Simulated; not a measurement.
Fm73+, 27 electrons, occupied as [Ar] 3d9. All-electron calculation, non-relativistic Kohn-Sham, PBE, spin-polarised, spherical densities, point nucleus; open shells are filled with parallel spins first (spin-orbit coupling, left out, can overturn this in heavy ions); relativity is left out, which matters for an element this heavy. Program: a radial shooting solver on a logarithmic mesh with Libxc functionals.

Normalised radial functions P(r) = r R(r), r in bohr:

```
   r/bohr * 2p down, o 3d up, + 3d down (the largest magnitude, 4.27, reaches the edge; | marks zero, & curves that meet)
 0.001663 &*
 0.002064 &*
 0.002582 &*
 0.003205 & *
 0.003977 &  *
 0.004936 &    *
 0.006176 &      *
 0.007665 &         *
 0.009513 |&            *
  0.01181 |&                 *
  0.01477 | &                      *
  0.01833 |  &                             *
  0.02275 |    &                                   *
  0.02824 |       &                                       *
  0.03533 |           &                                         *
  0.04384 |                &                                     *
  0.05441 |                       &                          *
  0.06808 |                              &          *
  0.08449 |                             *     &
   0.1049 |                 *                   &
   0.1301 |        *                          &
   0.1628 |  *                        &
   0.2021 |*                &
   0.2508 *        &
   0.3113 *  &
   0.3894 *&
   0.4833 &
```

2p down: eigenvalue -25472 eV, 0 radial nodes, <r> = 0.0529 bohr, 90 % of the charge inside 0.0851 bohr. 3d up: eigenvalue -9322.1 eV, 0 radial nodes, <r> = 0.123 bohr, 90 % of the charge inside 0.187 bohr. 3d down: eigenvalue -9313.8 eV, 0 radial nodes, <r> = 0.123 bohr, 90 % of the charge inside 0.187 bohr.

The calculation behind this took 0.09 s (wall time) on one thread (processor not recorded).
